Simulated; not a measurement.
Reactions of CH₄GeO, SMILES `C[O][GeH]`.

Computed with an electronic-structure code on PBE0-D4/def2-TZVP structures; ΔE is electronic, products minus reactants. CCSD(T)/CBS is the MP2 limit (def2-TZVPP, def2-QZVPP) plus CCSD(T) − MP2 in def2-TZVPP, frozen cores. This one scheme is used for every species. DFT in def2-TZVPP. Triplets are unrestricted, without spin–orbit coupling. For Ge outer-core shells are correlated without core-valence functions, which leaves a few kJ/mol of doubt a bond. Scalar relativity is left out up to krypton. One conformer a species, not always the lowest.

| reaction | ωB97M-V (eV) | CCSD(T)/CBS(def2) (eV) |
| --- | --- | --- |
| `C[O][GeH]` → `[CH2]` (triplet) + `[OH][GeH]` | 4.02 | 3.97 |
| `C[O][GeH]` + H–F → `[F][GeH]` + CH₃OH | -0.19 | -0.09 |
| `C[O][GeH]` + `O[SiH](Cl)Cl` → `[Cl][GeH]` + `CO[SiH](O)Cl` | -0.47 | -0.46 |
| `C[O][GeH]` + `F/C=C1/C[SiH2]1` → `C[O][Ge][F]` + `C=C1C[SiH2]1` | -2.16 | -2.23 |
| `C[O][GeH]` + `[OH][Ge]([OH])([F])[F]` → `C[O][Ge][OH]` + `[OH][GeH]([F])[F]` | -0.77 | -0.77 |
| `C[O][GeH]` + `COBO` → `C[O][Ge][O]C` + `BO` | 0.37 | 0.32 |
| `C[O][GeH]` + `CO[Si]N` → `C[O][Ge][NH2]` + `CO[SiH]` | 0.42 | 0.37 |
| `C[O][GeH]` → `[GeH2]` + `C=O` | 2.07 | 2.10 |
| `C[O][GeH]` + `Cl[SiH2][NH][GeH2][Cl]` → `C[N]([SiH2]Cl)[GeH2][Cl]` + `[OH][GeH]` | -0.12 | -0.15 |
| `C[O][GeH]` + H₂S → `[SH][GeH]` + CH₃OH | -0.18 | -0.20 |

Largest T1 diagnostic: 0.016, for `C[O][GeH]`.

Wall-clock times of runs on species here (2 to 13 atoms): PBE0-D4/def2-TZVPP single point (27 runs), 0.15 to 8.5 s each on 2 to 4 threads, plus one NVIDIA H100 GPU for 2 of the runs; PBE0-D4/def2-TZVP vibrational analysis (21 runs), 1.2 s to 2.2 min each on 2 to 4 threads. They ran on various AMD EPYC and Arm Neoverse processors (where recorded). Some hosts and some GPUs were shared with other jobs. The program was a development build.
